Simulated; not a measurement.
Program: an electronic-structure code.

The input (input.yaml):

```yaml
crystal:
  periodic: [false, false, false]
  atoms:
    - { symbol: Zr, position_ang: [0.025599, -0.138634, 0.016373] }
    - { symbol: O, position_ang: [0.058367, 0.02451, 2.062635] }
    - { symbol: H, position_ang: [-0.310902, 0.588375, 2.759164] }
    - { symbol: Cl, position_ang: [2.176091, 0.30478, -0.937227] }
    - { symbol: "N", position_ang: [-1.039839, 1.518854, -0.467816] }
    - { symbol: H, position_ang: [-1.965563, 1.522557, -0.912233] }
    - { symbol: H, position_ang: [-0.731159, 2.493386, -0.35837] }
    - { symbol: O, position_ang: [-1.077455, -1.488755, -0.800057] }
    - { symbol: H, position_ang: [-1.34573, -2.412547, -0.918503] }
    - { symbol: F, position_ang: [0.952809, -1.969572, 1.326727] }
    - { symbol: H, position_ang: [0.657783, -1.268855, 2.010406] }
basis:
  gaussian: { orbitals: def2-SVP }
hamiltonian:
  xc: pbe
neb:
  order_check: false
  images: 9
  f_tol: 0.05
  max_iterations: 8
  final_atoms:
    - { symbol: Zr, position_ang: [0.025599, -0.138634, 0.016373] }
    - { symbol: O, position_ang: [0.058367, 0.02451, 2.062635] }
    - { symbol: H, position_ang: [-0.310902, 0.588375, 2.759164] }
    - { symbol: Cl, position_ang: [2.176091, 0.30478, -0.937227] }
    - { symbol: "N", position_ang: [-1.039839, 1.518854, -0.467816] }
    - { symbol: H, position_ang: [-1.965563, 1.522557, -0.912233] }
    - { symbol: H, position_ang: [-0.731159, 2.493386, -0.35837] }
    - { symbol: O, position_ang: [-1.077455, -1.488755, -0.800057] }
    - { symbol: H, position_ang: [-1.34573, -2.412547, -0.918503] }
    - { symbol: F, position_ang: [0.952809, -1.969572, 1.326727] }
    - { symbol: H, position_ang: [0.657783, -1.268855, 2.010406] }
  initial_path: idpp
```

Run as:

```bash
$ dft run input.yaml --threads 4 --pin off --max-ram 5120MiB --backend cpu --events-out ev --progress --plain --runs-dir out
```

Question: What happens when this is run?

Answer: The program refused the input.

```
Error: invalid value for `neb.final_atoms`: is identical to crystal.atoms — the two endpoints must differ for a path to exist
```

The PBE/def2-SVP path search behind this (11 atoms in its input) lasted 0.03 s of wall time on 4 threads of Intel Xeon Platinum 8223CL (Skylake/Cascade Lake). The host was shared, so the time is rough. The program was a development build.
